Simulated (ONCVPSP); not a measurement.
## zinc: ONCV pseudisation with PBEsol, scalar-relativistic reference atom.

Input for ONCVPSP 4.0.1:

```
# ATOM AND REFERENCE CONFIGURATION
# atsym  z   nc   nv     iexc    psfile
  Zn 30.00    5    3  -116133      upf
#
#   n    l    f
    1    0    2.00
    2    0    2.00
    2    1    6.00
    3    0    2.00
    3    1    6.00
    3    2   10.00
    4    0    1.00
    4    1    1.00
#
# PSEUDOPOTENTIAL AND OPTIMIZATION
# lmax
    2
#
#   l,   rc,      ep,       ncon, nbas, qcut
    0    1.90    0.00    4    7    2.70
    1    2.25    0.00    4    7    3.40
    2    1.50    0.00    3    8   10.00
#
# LOCAL POTENTIAL
# lloc, lpopt,  rc(5),   dvloc0
    4    5    1.15    6.00
#
# VANDERBILT-KLEINMAN-BYLANDER PROJECTORs
# l, nproj, debl
    0    2    2.40
    1    2    3.20
    2    2    0.90
#
# MODEL CORE CHARGE
# icmod, fcfact, rcfact
    3    3.25    1.55
#
# LOG DERIVATIVE ANALYSIS
# epsh1, epsh2, depsh
   -2.00    5.00    0.02
#
# OUTPUT GRID
# rlmax, drl
    6.00    0.01
#
# TEST CONFIGURATIONS
# ncnf
    4
# nvcnf
#   n    l    f
    3
    3    2   10.00
    4    0    2.00
    4    1    0.00
#
    3
    3    2   10.00
    4    0    1.00
    4    1    0.00
#
    3
    3    2   10.00
    4    0    0.00
    4    1    0.00
#
    3
    3    2    9.00
    4    0    0.00
    4    1    0.00
#
```

Command:

```bash
oncvpsp.x < Zn.dat > Zn.out
```

Output (shortened: citation, most of the input echo, consistency checks and plot data are left out):

```
ONCVPSP  (Optimized Norm-Conservinng Vanderbilt PSeudopotential)
scalar-relativistic version 4.0.1

#   n    l    f        energy (Ha)
    1    0    2.00    -3.4983443E+02
    2    0    2.00    -4.2607015E+01
    2    1    6.00    -3.6954767E+01
    3    0    2.00    -4.8200176E+00
    3    1    6.00    -3.1420205E+00
    3    2   10.00    -4.5426704E-01
    4    0    1.00    -2.7236440E-01
    4    1    1.00    -7.6953471E-02

Reference configufation results
  iterations    35
  all-electron total energy (Ha)   -1.79441244D+03

Begin loop to  construct optimized pseudo wave functions
and semi-local pseudopoentials for all angular momenta

   Wellstate for l =  0  n =  6
     eigenvalue =   2.1276
     asymptotic potential =   2.6276
     half-point radius =  3.9154

Calculating optimized projector #   1

 for l=   0

    Fraction of norm inside rc  0.280583
    Optimizing pswf for qcut=   2.70 a_B^-1,  ecut=   3.65 Ha
    Residual kinetic energy error=  1.02D-02 Ha

    Energy error per electron        Cutoff
         Ha          eV             Ha
         0.01000     0.27211        3.69
         0.00100     0.02721       20.90
         0.00010     0.00272       30.83
         0.00001     0.00027       35.99

Calculating optimized projector #   2

 for l=   0

    Fraction of norm inside rc  0.116489
    Optimizing pswf for qcut=   2.70 a_B^-1,  ecut=   3.65 Ha
    Residual kinetic energy error=  1.48D-01 Ha

    Energy error per electron        Cutoff
         Ha          eV             Ha
         0.01000     0.27211        7.53
         0.00100     0.02721       22.99
         0.00010     0.00272       32.65
         0.00001     0.00027       47.75

   Wellstate for l =  1  n =  6
     eigenvalue =   3.1230
     asymptotic potential =   3.6230
     half-point radius =  3.5503

Calculating optimized projector #   1

 for l=   1

    Fraction of norm inside rc  0.163538
    Optimizing pswf for qcut=   3.40 a_B^-1,  ecut=   5.79 Ha
    Residual kinetic energy error=  1.77D-04 Ha

    Energy error per electron        Cutoff
         Ha          eV             Ha
         0.01000     0.27211        1.04
         0.00100     0.02721        2.02
         0.00010     0.00272        7.16
         0.00001     0.00027       24.44

Calculating optimized projector #   2

 for l=   1

    Fraction of norm inside rc  0.181462
    Optimizing pswf for qcut=   3.40 a_B^-1,  ecut=   5.79 Ha
    Residual kinetic energy error=  5.45D-02 Ha

    Energy error per electron        Cutoff
         Ha          eV             Ha
         0.01000     0.27211        8.64
         0.00100     0.02721       26.13
         0.00010     0.00272       35.94
         0.00001     0.00027       40.54

   Wellstate for l =  2  n =  4
     eigenvalue =   0.4457
     asymptotic potential =   0.9457
     half-point radius =  4.4613

Calculating optimized projector #   1

 for l=   2

    Fraction of norm inside rc  0.880013
    Optimizing pswf for qcut=   9.99 a_B^-1,  ecut=  49.95 Ha
    Residual kinetic energy error=  1.18D-05 Ha

    Energy error per electron        Cutoff
         Ha          eV             Ha
         0.01000     0.27211       35.67
         0.00100     0.02721       41.31
         0.00010     0.00272       45.85
         0.00001     0.00027       53.36

Calculating optimized projector #   2

 for l=   2

    Fraction of norm inside rc  0.056364
    Optimizing pswf for qcut=   9.99 a_B^-1,  ecut=  49.95 Ha
    Residual kinetic energy error=  5.03D-06 Ha

    Energy error per electron        Cutoff
         Ha          eV             Ha
         0.01000     0.27211       30.76
         0.00100     0.02721       38.33
         0.00010     0.00272       44.00
         0.00001     0.00027       48.60

Construct Vanderbilt / Kleinmman-Bylander projectors

B matrix Hermiticity error, ll=   0
   1   2   -1.1333E-04

  Orthonormal projector coefficients  5.6440E+00  1.2502E+00

B matrix Hermiticity error, ll=   1
   1   2   -9.0097E-05

  Orthonormal projector coefficients  3.5574E+00  6.0324E-01

B matrix Hermiticity error, ll=   2
   1   2    8.6977E-05

  Orthonormal projector coefficients -1.2365E+01 -3.6903E+00

Model core correction analysis
  based on d2Exc/dn_idn_j

d2excae - all-electron derivatives

   -2.778607D-02   -6.944150D-03   -2.663347D-03
   -6.942375D-03   -3.628009D-02   -2.633779D-02
   -2.662451D-03   -2.632791D-02   -3.270859D-02

d2excps - pseudofunction derivatives with no core correction

   -4.180521D-02   -7.685479D-03   -2.766123D-03
   -7.683459D-03   -3.682429D-02   -2.652633D-02
   -2.765217D-03   -2.651719D-02   -3.276458D-02

rms 2nd derivative error    4.690735E-03

rmatch, rhocmatch    0.6691   28.4404

Teter function model core charge with specified parameters

d2excps - pseudofunction derivatives with core correction

   -3.032924D-02   -7.327827D-03   -2.694973D-03
   -7.325822D-03   -3.671325D-02   -2.649538D-02
   -2.694058D-03   -2.648621D-02   -3.275581D-02

rms 2nd derivative error    8.821509E-04

Pseudoatom total energy  -58.200320

Diagnostic tests using Vanderbilt-Kleinman-Bylander pseudopotentials
  1 or more projectors used as specified by nproj input data

   l    rcore       rmatch      e in        delta e   norm test  slope test

   0   1.9059751   1.9638446  -0.2723644  -0.0000009   1.0000199   0.9999944
   0   1.9059751   1.9638446   2.1276356   0.0000011   1.0002610   1.0002610

   1   2.2535161   2.3219378  -0.0769535   0.0000003   1.0000090   1.0000057
   1   2.2535161   2.3219378   3.1230465   0.0000462   1.0001683   1.0001683

   2   1.5003687   1.5459231  -0.4542670  -0.0000338   1.0001138   1.0000944
   2   1.5003687   1.5459231   0.4457329  -0.0000006   1.0002814   1.0002814

 Testing for bound ghosts
   n   l    E NL Schr. Eq   E Basis Diag.   E Cutoff

   1   0       -0.272365       -0.262776     51.29

   2   1       -0.076953       -0.056136     43.34

   3   2       -0.454301       -0.453576    153.31

 Testing for highly-localized positive-energy ghosts
       l    <radius>/rc     E Basis Diag.   E Cutoff

       0        0.975941        4.737494     51.29  WARNING - GHOST(+)

Test configuration 0

   n   l     f        eae           eps        diff
   1   0  2.0000 -349.83442983
   2   0  2.0000  -42.60701493
   2   1  6.0000  -36.95476703
   3   0  2.0000   -4.82001764
   3   1  6.0000   -3.14202053
   3   2 10.0000   -0.45426704   -0.45430085   -3.38D-05
   4   0  1.0000   -0.27236440   -0.27236526   -8.59D-07
   4   1  1.0000   -0.07695347   -0.07695314    3.32D-07

    Total energies and differences
      AE_ref= -1.79441244D+03  AE_tst= -1.79441244D+03  dif=  0.00D+00
      PS_ref= -5.82003203D+01  PS_tst= -5.82003203D+01  dif=  2.81D-11
      PSP excitation error= -2.81D-11

Test configuration 1

   n   l     f        eae           eps        diff
   1   0  2.0000 -349.75222059
   2   0  2.0000  -42.52918286
   2   1  6.0000  -36.87665973
   3   0  2.0000   -4.73783554
   3   1  6.0000   -3.05960177
   3   2 10.0000   -0.37369768   -0.37328722    4.10D-04
   4   0  2.0000   -0.22043144   -0.22052112   -8.97D-05

    Total energies and differences
      AE_ref= -1.79441244D+03  AE_tst= -1.79460084D+03  dif= -1.88D-01
      PS_ref= -5.82003203D+01  PS_tst= -5.83887947D+01  dif= -1.88D-01
      PSP excitation error=  8.31D-05

Test configuration 2

   n   l     f        eae           eps        diff
   1   0  2.0000 -350.10909878
   2   0  2.0000  -42.87852933
   2   1  6.0000  -37.22663779
   3   0  2.0000   -5.09328912
   3   1  6.0000   -3.41559161
   3   2 10.0000   -0.72736627   -0.72681187    5.54D-04
   4   0  1.0000   -0.51395943   -0.51396542   -5.98D-06

    Total energies and differences
      AE_ref= -1.79441244D+03  AE_tst= -1.79423701D+03  dif=  1.75D-01
      PS_ref= -5.82003203D+01  PS_tst= -5.80248424D+01  dif=  1.75D-01
      PSP excitation error= -4.20D-05

Test configuration 3

   n   l     f        eae           eps        diff
   1   0  2.0000 -350.52298413
   2   0  2.0000  -43.28058947
   2   1  6.0000  -37.62968109
   3   0  2.0000   -5.50350710
   3   1  6.0000   -3.82627288
   3   2 10.0000   -1.13319042   -1.13176362    1.43D-03

    Total energies and differences
      AE_ref= -1.79441244D+03  AE_tst= -1.79356270D+03  dif=  8.50D-01
      PS_ref= -5.82003203D+01  PS_tst= -5.73510750D+01  dif=  8.49D-01
      PSP excitation error=  5.04D-04

Test configuration 4

psatom: WARNING lschvkbb convergence error n,l,iter=   2   1   3
ea(ii),et,emin,emax -7.695314E-02 -8.464845E-02 -8.464845E-02 -8.464845E-02
run_config: WARNING for fully non-local PS atom, stg. 1
 WARNING no output for configuration 5
```

The run took about 5.9 s on one core of a shared server CPU.
